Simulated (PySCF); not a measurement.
Screening by computed properties: pick the candidate that meets the target.

All species are isolated and taken at one optimised geometry, non-relativistic unless stated; the electronic structure was computed with PySCF and density fitting.

The conformers computed, where there is a choice (atom-mapped SMILES and torsion angles):
- `[CH3:1][CH2:2][C@@:3]([CH3:4])([SiH3:5])[C@:6]([CH3:7])([F:8])[Cl:9]`: C1–C2–C3–C4 -57°, C2–C3–C6–C7 -59°
- `[CH3:1][SiH2:2][C@@H:3]([Cl:4])[C@H:5]([CH3:6])[C@@H:7]([CH3:8])[F:9]`: C1–Si2–C3–Cl4 70°, Si2–C3–C5–C6 -65°, C3–C5–C7–C8 178°
- `[CH3:1]/[N:2]=[CH:3]/[C:4]([F:5])([F:6])[SiH2:7][SiH2:8][NH2:9]`: N2–C3–C4–F5 112°, C3–C4–Si7–Si8 71°, C4–Si7–Si8–N9 169°, H–N9–Si8–Si7 48°, H–N9–Si8–Si7 -173°
- `[CH3:1][Si@@H:2]1[C@H:3]([CH2:4][C:5]#[N:6])[SiH2:7][N:8]1[SiH3:9]`: Si2–C3–C4–C5 66°
- `[CH3:1][CH2:2][C@@H:3]([F:4])[CH2:5][C@H:6]([CH3:7])[SiH2:8][Cl:9]`: C1–C2–C3–F4 63°, C2–C3–C5–C6 171°, C3–C5–C6–C7 -178°, C5–C6–Si8–Cl9 164°
- `[CH3:1][CH:2]([CH3:3])[SiH2:4][C@:5]([CH3:6])([Cl:7])[CH2:8][F:9]`: C1–C2–Si4–C5 61°, C2–Si4–C5–C6 47°, Si4–C5–C8–F9 -60°
- `[CH2:1]=[CH:2][c:3]1[cH:4][c:5]([S:6][SiH2:7][CH3:8])[n:9][nH:10]1`: C1–C2–C3–C4 178°, C4–C5–S6–Si7 -179°, C5–S6–Si7–C8 179°

Question: Wanted: HOMO–LUMO gap above 8.7 eV (PBE0/pcSseg-1) and dipole moment above 2.4 D (PBE0/pcSseg-1), at GFN2-xTB geometries. Which candidate meets both?
A. `C/N=C/C(F)(F)[SiH2][SiH2]N`
B. `CC(C)[SiH2][C@](C)(Cl)CF`
C. `CC[C@@H](F)C[C@H](C)[SiH2]Cl`
D. `C[Si@@H]1[C@H](CC#N)[SiH2]N1[SiH3]`
E. `C[SiH2][C@@H](Cl)[C@H](C)[C@@H](C)F`
F. `[C@@](C)(CC)([C@@](F)(C)Cl)[SiH3]`
G. `S(c1n[nH]c(C=C)c1)[SiH2]C`

Answer: C. Computed values:
```
                            species  HOMO–LUMO gap  dipole moment
          S(c1n[nH]c(C=C)c1)[SiH2]C        5.06 eV         2.63 D
         C/N=C/C(F)(F)[SiH2][SiH2]N        6.25 eV         3.88 D
 C[Si@@H]1[C@H](CC#N)[SiH2]N1[SiH3]        6.84 eV         3.20 D
           CC(C)[SiH2][C@](C)(Cl)CF        8.24 eV         1.09 D
C[SiH2][C@@H](Cl)[C@H](C)[C@@H](C)F        8.46 eV         1.67 D
  [C@@](C)(CC)([C@@](F)(C)Cl)[SiH3]        8.93 eV         2.25 D
       CC[C@@H](F)C[C@H](C)[SiH2]Cl        9.13 eV         3.51 D
```

Question: Wanted: smallest rotational constant above 0.7 GHz (GFN2-xTB) and HOMO energy below -7.7 eV (PBE0/pcSseg-1), at GFN2-xTB geometries. Which candidate meets both?
A. `C(C)[C@@]([C@@](F)(C)Cl)(C)[SiH3]`
B. `C[SiH2][C@@H](Cl)[C@H](C)[C@@H](C)F`
C. `CC[C@@H](F)C[C@H](C)[SiH2]Cl`
D. `C[Si@@H]1[C@H](CC#N)[SiH2]N1[SiH3]`

Answer: A. Computed values:
```csv
species,smallest rotational constant,HOMO energy
CC[C@@H](F)C[C@H](C)[SiH2]Cl,0.430 GHz,-8.19 eV
C[Si@@H]1[C@H](CC#N)[SiH2]N1[SiH3],0.509 GHz,-7.50 eV
C[SiH2][C@@H](Cl)[C@H](C)[C@@H](C)F,0.617 GHz,-7.83 eV
C(C)[C@@]([C@@](F)(C)Cl)(C)[SiH3],0.777 GHz,-8.46 eV
```

Cost: 7 timed runs behind this (PBE0/pcSseg-1 NMR shielding; inputs of 19 to 23 atoms) took 44 s to 2.1 min of wall time each (median 1.8 min), on one thread of various Arm Neoverse and Intel Xeon processors. The hosts were shared, so the times are rough.
